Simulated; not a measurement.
Steps of a relaxation of `COC(C)(C)OC` with RKS PBE0-D4/def2-TZVP.

```sh
$ dft run in.yaml --threads 2 --pin off --events-out ev --progress --plain --max-ram 32768MiB --backend cuda --devices 0, --max-vram 18GiB
```

```yaml
crystal:
  periodic: [false, false, false]
  atoms:
    - {symbol: C, position_ang: [1.316345, -1.624940, -0.428485]}
    - {symbol: O, position_ang: [0.924239, -0.638107, 0.507826]}
    - {symbol: C, position_ang: [0.112010, 0.420207, 0.001628]}
    - {symbol: C, position_ang: [0.752779, 1.143942, -1.185233]}
    - {symbol: C, position_ang: [-0.085772, 1.358261, 1.194922]}
    - {symbol: O, position_ang: [-1.118262, -0.089697, -0.510637]}
    - {symbol: C, position_ang: [-1.951341, -0.757179, 0.419260]}
    - {symbol: H, position_ang: [1.693902, -2.489132, 0.152919]}
    - {symbol: H, position_ang: [0.462568, -1.961801, -1.057950]}
    - {symbol: H, position_ang: [2.133983, -1.276390, -1.101508]}
    - {symbol: H, position_ang: [0.153448, 2.035253, -1.451429]}
    - {symbol: H, position_ang: [0.784294, 0.485056, -2.073509]}
    - {symbol: H, position_ang: [1.781131, 1.464028, -0.929329]}
    - {symbol: H, position_ang: [-0.817862, 2.149583, 0.943321]}
    - {symbol: H, position_ang: [0.877177, 1.831037, 1.466409]}
    - {symbol: H, position_ang: [-0.442792, 0.796074, 2.078459]}
    - {symbol: H, position_ang: [-2.488293, -0.052793, 1.096391]}
    - {symbol: H, position_ang: [-2.707853, -1.314518, -0.167659]}
    - {symbol: H, position_ang: [-1.379733, -1.478882, 1.044595]}
basis:
  gaussian: {orbitals: def2-TZVP}
hamiltonian: {xc: pbe0, dispersion: d4}
relax: {f_tol: 0.005, max_steps: 150}
```

Positions (Å) and forces (eV/Å) along the path, 5 of 5 steps:

```xyz
19
step=1 energy=-9467.5472 eV
C     1.316   -1.625   -0.428    0.048   -0.231   -0.251
O     0.924   -0.638    0.508   -0.180    0.156   -0.432
C     0.112    0.420    0.002   -0.035   -0.131    0.000
C     0.753    1.144   -1.185    0.054    0.021   -0.129
C    -0.086    1.358    1.195   -0.037    0.044    0.130
O    -1.118   -0.090   -0.511    0.233    0.042    0.433
C    -1.951   -0.757    0.419   -0.157   -0.178    0.249
H     1.694   -2.489    0.153   -0.208    0.469   -0.257
H     0.463   -1.962   -1.058    0.422    0.193    0.356
H     2.134   -1.276   -1.102   -0.432   -0.110    0.391
H     0.153    2.035   -1.451    0.274   -0.427    0.166
H     0.784    0.485   -2.074   -0.004    0.295    0.432
H     1.781    1.464   -0.929   -0.492   -0.159   -0.107
H    -0.818    2.150    0.943    0.347   -0.383    0.105
H     0.877    1.831    1.466   -0.450   -0.233   -0.168
H    -0.443    0.796    2.078    0.151    0.257   -0.430
H    -2.488   -0.053    1.096    0.321   -0.307   -0.393
H    -2.708   -1.315   -0.168    0.413    0.301    0.260
H    -1.380   -1.479    1.045   -0.269    0.380   -0.353
19
step=2 energy=-9467.6208 eV
C     1.307   -1.612   -0.434    0.043   -0.080   -0.066
O     0.917   -0.636    0.505   -0.110    0.100   -0.160
C     0.111    0.415    0.002   -0.029   -0.110    0.000
C     0.754    1.130   -1.177   -0.001    0.020   -0.008
C    -0.094    1.347    1.186    0.011    0.017    0.008
O    -1.111   -0.091   -0.508    0.145    0.031    0.161
C    -1.937   -0.751    0.425   -0.077   -0.048    0.065
H     1.686   -2.465    0.139   -0.057    0.130   -0.084
H     0.460   -1.945   -1.052    0.126    0.055    0.104
H     2.110   -1.253   -1.096   -0.134   -0.048    0.118
H     0.161    2.012   -1.439    0.082   -0.118    0.037
H     0.790    0.476   -2.054   -0.006    0.091    0.127
H     1.770    1.446   -0.917   -0.135   -0.041   -0.033
H    -0.817    2.129    0.931    0.097   -0.103    0.032
H     0.859    1.815    1.454   -0.130   -0.061   -0.038
H    -0.452    0.791    2.059    0.051    0.077   -0.126
H    -2.456   -0.044    1.091    0.092   -0.107   -0.118
H    -2.689   -1.298   -0.154    0.114    0.084    0.085
H    -1.369   -1.465    1.038   -0.082    0.111   -0.104
19
step=3 energy=-9467.6279 eV
C     1.305   -1.612   -0.433    0.000    0.006    0.009
O     0.914   -0.635    0.502   -0.026    0.027   -0.020
C     0.110    0.412    0.002   -0.008   -0.030    0.000
C     0.751    1.129   -1.171   -0.002   -0.009   -0.003
C    -0.092    1.345    1.180   -0.003   -0.009    0.002
O    -1.108   -0.092   -0.505    0.036    0.010    0.020
C    -1.935   -0.752    0.424    0.003    0.005   -0.009
H     1.685   -2.458    0.138    0.004   -0.006    0.006
H     0.461   -1.945   -1.046   -0.009   -0.004   -0.005
H     2.102   -1.251   -1.093    0.007    0.006   -0.008
H     0.161    2.009   -1.430   -0.003    0.006   -0.002
H     0.787    0.481   -2.046    0.004   -0.005   -0.017
H     1.763    1.444   -0.911    0.005    0.001    0.003
H    -0.812    2.123    0.925   -0.004    0.004   -0.003
H     0.857    1.812    1.444    0.006    0.003    0.002
H    -0.447    0.794    2.051   -0.006   -0.002    0.017
H    -2.448   -0.047    1.087   -0.003    0.009    0.008
H    -2.685   -1.292   -0.153   -0.006   -0.004   -0.006
H    -1.370   -1.465    1.033    0.006   -0.008    0.005
19
step=4 energy=-9467.6280 eV
C     1.305   -1.611   -0.434    0.003    0.000    0.004
O     0.914   -0.635    0.502   -0.003    0.001   -0.004
C     0.110    0.412    0.002   -0.005   -0.017    0.000
C     0.751    1.128   -1.172    0.000    0.006    0.001
C    -0.092    1.344    1.181    0.003    0.005   -0.001
O    -1.107   -0.092   -0.505    0.003   -0.001    0.004
C    -1.935   -0.751    0.424   -0.002    0.001   -0.004
H     1.688   -2.456    0.139    0.001    0.000    0.001
H     0.462   -1.946   -1.045   -0.001   -0.001   -0.001
H     2.101   -1.249   -1.094    0.000    0.000   -0.001
H     0.162    2.008   -1.431    0.000    0.002   -0.001
H     0.788    0.479   -2.047   -0.001    0.000    0.001
H     1.763    1.443   -0.912    0.003    0.001    0.000
H    -0.813    2.122    0.926   -0.002    0.002    0.000
H     0.856    1.811    1.446    0.001    0.002    0.002
H    -0.449    0.793    2.052    0.000    0.000   -0.001
H    -2.446   -0.045    1.089    0.000    0.000    0.001
H    -2.686   -1.289   -0.153   -0.001    0.001   -0.001
H    -1.371   -1.466    1.032    0.000   -0.002    0.001
19
step=5 energy=-9467.6280 eV
C     1.306   -1.611   -0.433    0.001    0.000    0.000
O     0.914   -0.635    0.502   -0.001   -0.003    0.001
C     0.110    0.411    0.002    0.000   -0.001    0.000
C     0.751    1.128   -1.172    0.001    0.003   -0.001
C    -0.092    1.344    1.181    0.001    0.003    0.001
O    -1.108   -0.092   -0.505   -0.001   -0.003   -0.001
C    -1.936   -0.750    0.424   -0.001    0.000    0.000
H     1.691   -2.455    0.139    0.000    0.002    0.000
H     0.462   -1.949   -1.044    0.001    0.000    0.000
H     2.101   -1.248   -1.095   -0.002   -0.001    0.000
H     0.161    2.008   -1.431    0.000   -0.001    0.000
H     0.788    0.480   -2.047    0.000    0.001    0.001
H     1.763    1.443   -0.912    0.000    0.000    0.000
H    -0.812    2.122    0.925    0.000    0.000    0.000
H     0.857    1.811    1.446   -0.001    0.000    0.000
H    -0.449    0.793    2.052    0.001    0.000   -0.001
H    -2.445   -0.045    1.090    0.001   -0.001    0.000
H    -2.689   -1.287   -0.154    0.001    0.002    0.000
H    -1.373   -1.468    1.030   -0.001    0.000    0.000
```

It took 21 s on 2 threads of an AMD EPYC 7R13 on a shared host and a share of an NVIDIA H100 80 GB, with 0.89 GiB of host memory at the peak.
